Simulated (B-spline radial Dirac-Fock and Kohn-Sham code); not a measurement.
# Binding energies of Rn²⁺

System: radon as Rn²⁺, [Xe] 4f14 5d10 6s2 6p4, inside a Watson sphere of charge -2 and radius 2.2 Å (a model of the Madelung potential; inside it an electron's potential energy is raised by 13.1 eV); nuclear rms radius 5.6915 fm (A = 222).

The computed values come from an atomic code on a B-spline grid: ΔSCF Dirac-Fock with Breit, self-energy and vacuum polarisation, finite nucleus, configuration average. No correlation. Energies are counted from the vacuum level. Subshells whose hole state is unreliable or did not converge are left out.

All terms are in eV, carry their sign (relaxation lowers the binding energy) and add up to the binding energy; ⟨r⟩ is the mean radius of the orbital in the initial state.

```
subshell  −ε (Koopmans)  relaxation    Gaunt  retardation      QED  binding energy  ⟨r⟩ (bohr)
      1s        99086.9      -98.41  -419.89        39.96  -201.77         98406.8       0.015
      2s        18206.1      -58.78   -49.10         3.69   -31.97         18070.0       0.062
   2p1/2        17485.9      -64.14   -83.57         8.40    -1.53         17345.1       0.051
   2p3/2        14731.4      -59.24   -54.66        12.52    -3.84         14626.2       0.060
      3s         4546.9      -32.77    -9.28         0.65    -7.50          4498.0       0.162
   3p1/2         4222.1      -34.19   -16.09         1.35    -0.56          4172.6       0.153
   3p3/2         3591.8      -31.49   -10.07         2.45    -0.99          3551.7       0.170
   3d3/2         3070.3      -34.93    -7.08         0.66     0.56          3029.5       0.148
   3d5/2         2939.5      -34.01    -4.87         0.73     0.22          2901.5       0.153
      4s         1131.3      -14.23    -1.95         0.13    -1.92          1113.4       0.356
   4p1/2          987.3      -14.29    -3.52         0.28    -0.09           969.7       0.356
   4p3/2          826.8      -12.84    -1.95         0.55    -0.20           812.3       0.390
   4d3/2          593.5      -12.92    -0.99         0.07     0.17           579.8       0.391
   4d5/2          563.3      -12.47    -0.48         0.09     0.09           550.6       0.402
   4f5/2          257.3      -12.84     0.25        -0.09     0.14           244.8       0.403
   4f7/2          250.1      -12.60     0.47        -0.09     0.11           238.0       0.409
      5s          235.9       -4.64    -0.32         0.01    -0.41           230.5       0.776
   5p1/2          181.4       -4.33    -0.59         0.04     0.01           176.5       0.819
   5d3/2          66.49       -3.06    -0.02        -0.01     0.05           63.44       1.051
   5d5/2          61.80       -2.89     0.05         0.00     0.03           58.99       1.084
      6s          33.77       -0.69    -0.03         0.00    -0.07           32.98       1.844
      6p          16.57       -0.45    -0.04         0.01     0.00           16.09       2.337
```

For the deepest level, K (1s), the Breit terms make up -0.386 % of the binding energy, QED -0.205 % and orbital relaxation -0.100 %.
